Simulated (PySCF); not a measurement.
Cl$_{3}$Si, charge +1, singlet, at a GFN2-xTB geometry (a state made from the parent by changing its charge); BLYP/6-31G* run with PySCF.

PySCF was given this input:
```python
from pyscf import gto, scf, dft

mol = gto.M(
    atom='''
Cl    1.886515   -0.449020   -0.026176
Si   -0.000000   -0.000000   -0.000000
Cl   -1.332436   -1.409159   -0.011368
Cl   -0.554079    1.858179    0.037544
''',
    basis='6-31g*',
    charge=1,
    spin=0,
    verbose=4,
)

mf = dft.RKS(mol)
mf.xc = 'blyp'
mf.diis = False
mf.damp = 0.3
mf.diis_start_cycle = 200
mf.max_cycle = 150
mf.kernel()
```

Output, abridged:

```
PySCF version 2.14.0

[INPUT] verbose = 4
[INPUT] num. atoms = 4
[INPUT] num. electrons = 64
[INPUT] charge = 1
[INPUT] spin (= nelec alpha-beta = 2S) = 0
[INPUT] symmetry False subgroup None
[INPUT] Mole.unit = angstrom
[INPUT] Symbol           X                Y                Z      unit          X                Y                Z       unit  Magmom
[...]
nuclear repulsion = 331.402182940875
number of shells = 32
number of NR pGTOs = 204
number of NR cGTOs = 72
basis = 6-31g*
ecp = {}

******** <class 'pyscf.dft.rks.RKS'> ********
method = RKS
initial guess = minao
damping factor = 0.3
level_shift factor = 0
DIIS disabled
SCF conv_tol = 1e-09
SCF conv_tol_grad = None
SCF max_cycles = 150
direct_scf = True
direct_scf_tol = 1e-13
XC library pyscf.dft.libxc version 7.1.2
    S. Lehtola, C. Steigemann, M. J. T. Oliveira, and M. A. L. Marques,  SoftwareX 7, 1–5 (2018)
XC functionals = blyp
    A. D. Becke,  Phys. Rev. A 38, 3098 (1988)
    C. Lee, W. Yang, and R. G. Parr,  Phys. Rev. B 37, 785 (1988)
    B. Miehlich, A. Savin, H. Stoll, and H. Preuss,  Chem. Phys. Lett. 157, 200 (1989)
radial grids:
    Treutler-Ahlrichs [JCP 102, 346 (1995); DOI:10.1063/1.469408] (M4) radial grids

becke partition: Becke, JCP 88, 2547 (1988); DOI:10.1063/1.454033
pruning grids: <function nwchem_prune>
grids dens level: 3
symmetrized grids: False
atomic radii adjust function: <function treutler_atomic_radii_adjust>
small_rho_cutoff = 0
Set gradient conv threshold to 3.16228e-05
Initial guess from minao.
tot grids = 75824
init E= -1670.73486255509
[...]
cycle= 1 E= -1669.71724671659  delta_E= 1.02  |g|= 0.477  |ddm|=  2.5
[...]
cycle= 2 E= -1669.71172423025  delta_E= 0.00552  |g|= 0.535  |ddm|= 1.34
[...]
cycle= 3 E= -1669.70296904022  delta_E= 0.00876  |g|= 0.544  |ddm|= 1.36
[...]
cycle= 4 E= -1669.67963987937  delta_E= 0.0233  |g|= 0.625  |ddm|= 1.48
[...]
cycle= 5 E= -1669.66964679629  delta_E= 0.00999  |g|= 0.63  |ddm|= 1.59
[...]
cycle= 6 E= -1669.63834348164  delta_E= 0.0313  |g|= 0.726  |ddm|= 1.71
[...]
cycle= 7 E= -1669.6284585693  delta_E= 0.00988  |g|= 0.722  |ddm|= 1.83
[...]
cycle= 8 E= -1669.58791134856  delta_E= 0.0405  |g|= 0.834  |ddm|= 1.96
[...]
cycle= 9 E= -1669.57995169966  delta_E= 0.00796  |g|= 0.816  |ddm|= 2.08
[...]
cycle= 10 E= -1669.52940060079  delta_E= 0.0506  |g|= 0.945  |ddm|= 2.21
[...]
cycle= 11 E= -1669.52578529097  delta_E= 0.00362  |g|= 0.909  |ddm|= 2.33
[...]
cycle= 12 E= -1669.46527787543  delta_E= 0.0605  |g|= 1.05  |ddm|= 2.45
[...]
cycle= 13 E= -1669.46867320829  delta_E= -0.0034  |g|= 0.998  |ddm|= 2.56
[...]
cycle= 14 E= -1669.39910913636  delta_E= 0.0696  |g|= 1.15  |ddm|= 2.69
[...]
cycle= 15 E= -1669.41188993033  delta_E= -0.0128  |g|= 1.08  |ddm|= 2.78
[...]
cycle= 16 E= -1669.33480255234  delta_E= 0.0771  |g|= 1.24  |ddm|= 2.89
[...]
cycle= 17 E= -1669.35855461355  delta_E= -0.0238  |g|= 1.15  |ddm|= 2.98
[...]
cycle= 18 E= -1669.2757369959  delta_E= 0.0828  |g|= 1.32  |ddm|= 3.07
[...]
cycle= 19 E= -1669.31100862786  delta_E= -0.0353  |g|= 1.21  |ddm|= 3.14
[...]
cycle= 20 E= -1669.22415764145  delta_E= 0.0869  |g|= 1.39  |ddm|= 3.22
[...]
cycle= 21 E= -1669.27052061282  delta_E= -0.0464  |g|= 1.25  |ddm|= 3.27
[...]
cycle= 22 E= -1669.1810193709  delta_E= 0.0895  |g|= 1.44  |ddm|= 3.33
[...]
cycle= 23 E= -1669.23734473136  delta_E= -0.0563  |g|= 1.29  |ddm|= 3.38
[...]
cycle= 24 E= -1669.14620016037  delta_E= 0.0911  |g|= 1.48  |ddm|= 3.43
[...]
cycle= 25 E= -1669.21099666386  delta_E= -0.0648  |g|= 1.32  |ddm|= 3.46
[...]
cycle= 26 E= -1669.11888066935  delta_E= 0.0921  |g|= 1.51  |ddm|=  3.5
[...]
cycle= 27 E= -1669.19058071566  delta_E= -0.0717  |g|= 1.34  |ddm|= 3.52
[...]
cycle= 28 E= -1669.09791248175  delta_E= 0.0927  |g|= 1.53  |ddm|= 3.55
[...]
cycle= 29 E= -1669.17505921684  delta_E= -0.0771  |g|= 1.36  |ddm|= 3.57
[...]
cycle= 30 E= -1669.08208703253  delta_E= 0.093  |g|= 1.55  |ddm|= 3.59
[...]
cycle= 31 E= -1669.16342757995  delta_E= -0.0813  |g|= 1.37  |ddm|=  3.6
[...]
[...]
[...]
cycle= 102 E= -1669.0383251749  delta_E= 0.0933  |g|=  1.6  |ddm|=  3.7
[...]
cycle= 103 E= -1669.1316230232  delta_E= -0.0933  |g|=  1.4  |ddm|=  3.7
[...]
cycle= 104 E= -1669.03832508083  delta_E= 0.0933  |g|=  1.6  |ddm|=  3.7
[...]
cycle= 105 E= -1669.13162295539  delta_E= -0.0933  |g|=  1.4  |ddm|=  3.7
[...]
cycle= 106 E= -1669.03832501311  delta_E= 0.0933  |g|=  1.6  |ddm|=  3.7
[...]
cycle= 107 E= -1669.13162290658  delta_E= -0.0933  |g|=  1.4  |ddm|=  3.7
[...]
cycle= 108 E= -1669.03832496436  delta_E= 0.0933  |g|=  1.6  |ddm|=  3.7
[...]
cycle= 109 E= -1669.13162287143  delta_E= -0.0933  |g|=  1.4  |ddm|=  3.7
[...]
cycle= 110 E= -1669.03832492926  delta_E= 0.0933  |g|=  1.6  |ddm|=  3.7
[...]
cycle= 111 E= -1669.13162284613  delta_E= -0.0933  |g|=  1.4  |ddm|=  3.7
[...]
cycle= 112 E= -1669.03832490401  delta_E= 0.0933  |g|=  1.6  |ddm|=  3.7
[...]
cycle= 113 E= -1669.13162282791  delta_E= -0.0933  |g|=  1.4  |ddm|=  3.7
[...]
cycle= 114 E= -1669.0383248858  delta_E= 0.0933  |g|=  1.6  |ddm|=  3.7
[...]
cycle= 115 E= -1669.13162281481  delta_E= -0.0933  |g|=  1.4  |ddm|=  3.7
[...]
cycle= 116 E= -1669.03832487271  delta_E= 0.0933  |g|=  1.6  |ddm|=  3.7
[...]
cycle= 117 E= -1669.13162280537  delta_E= -0.0933  |g|=  1.4  |ddm|=  3.7
[...]
cycle= 118 E= -1669.03832486328  delta_E= 0.0933  |g|=  1.6  |ddm|=  3.7
[...]
cycle= 119 E= -1669.13162279857  delta_E= -0.0933  |g|=  1.4  |ddm|=  3.7
[...]
cycle= 120 E= -1669.0383248565  delta_E= 0.0933  |g|=  1.6  |ddm|=  3.7
[...]
cycle= 121 E= -1669.13162279368  delta_E= -0.0933  |g|=  1.4  |ddm|=  3.7
[...]
cycle= 122 E= -1669.03832485161  delta_E= 0.0933  |g|=  1.6  |ddm|=  3.7
[...]
cycle= 123 E= -1669.13162279015  delta_E= -0.0933  |g|=  1.4  |ddm|=  3.7
[...]
cycle= 124 E= -1669.03832484809  delta_E= 0.0933  |g|=  1.6  |ddm|=  3.7
[...]
cycle= 125 E= -1669.13162278762  delta_E= -0.0933  |g|=  1.4  |ddm|=  3.7
[...]
cycle= 126 E= -1669.03832484556  delta_E= 0.0933  |g|=  1.6  |ddm|=  3.7
[...]
cycle= 127 E= -1669.1316227858  delta_E= -0.0933  |g|=  1.4  |ddm|=  3.7
[...]
cycle= 128 E= -1669.03832484374  delta_E= 0.0933  |g|=  1.6  |ddm|=  3.7
[...]
cycle= 129 E= -1669.13162278448  delta_E= -0.0933  |g|=  1.4  |ddm|=  3.7
[...]
cycle= 130 E= -1669.03832484242  delta_E= 0.0933  |g|=  1.6  |ddm|=  3.7
[...]
cycle= 131 E= -1669.13162278353  delta_E= -0.0933  |g|=  1.4  |ddm|=  3.7
[...]
cycle= 132 E= -1669.03832484148  delta_E= 0.0933  |g|=  1.6  |ddm|=  3.7
[...]
cycle= 133 E= -1669.13162278285  delta_E= -0.0933  |g|=  1.4  |ddm|=  3.7
[...]
cycle= 134 E= -1669.0383248408  delta_E= 0.0933  |g|=  1.6  |ddm|=  3.7
[...]
cycle= 135 E= -1669.13162278237  delta_E= -0.0933  |g|=  1.4  |ddm|=  3.7
[...]
cycle= 136 E= -1669.03832484031  delta_E= 0.0933  |g|=  1.6  |ddm|=  3.7
[...]
cycle= 137 E= -1669.13162278201  delta_E= -0.0933  |g|=  1.4  |ddm|=  3.7
[...]
cycle= 138 E= -1669.03832483996  delta_E= 0.0933  |g|=  1.6  |ddm|=  3.7
[...]
cycle= 139 E= -1669.13162278176  delta_E= -0.0933  |g|=  1.4  |ddm|=  3.7
[...]
cycle= 140 E= -1669.0383248397  delta_E= 0.0933  |g|=  1.6  |ddm|=  3.7
[...]
cycle= 141 E= -1669.13162278158  delta_E= -0.0933  |g|=  1.4  |ddm|=  3.7
[...]
cycle= 142 E= -1669.03832483952  delta_E= 0.0933  |g|=  1.6  |ddm|=  3.7
[...]
cycle= 143 E= -1669.13162278144  delta_E= -0.0933  |g|=  1.4  |ddm|=  3.7
[...]
cycle= 144 E= -1669.03832483939  delta_E= 0.0933  |g|=  1.6  |ddm|=  3.7
[...]
cycle= 145 E= -1669.13162278135  delta_E= -0.0933  |g|=  1.4  |ddm|=  3.7
[...]
cycle= 146 E= -1669.03832483929  delta_E= 0.0933  |g|=  1.6  |ddm|=  3.7
[...]
cycle= 147 E= -1669.13162278128  delta_E= -0.0933  |g|=  1.4  |ddm|=  3.7
[...]
cycle= 148 E= -1669.03832483923  delta_E= 0.0933  |g|=  1.6  |ddm|=  3.7
[...]
cycle= 149 E= -1669.13162278123  delta_E= -0.0933  |g|=  1.4  |ddm|=  3.7
[...]
cycle= 150 E= -1669.03832483918  delta_E= 0.0933  |g|=  1.6  |ddm|=  3.7
SCF not converged.
SCF energy = -1669.03832483918
```

Convergence was not reached.
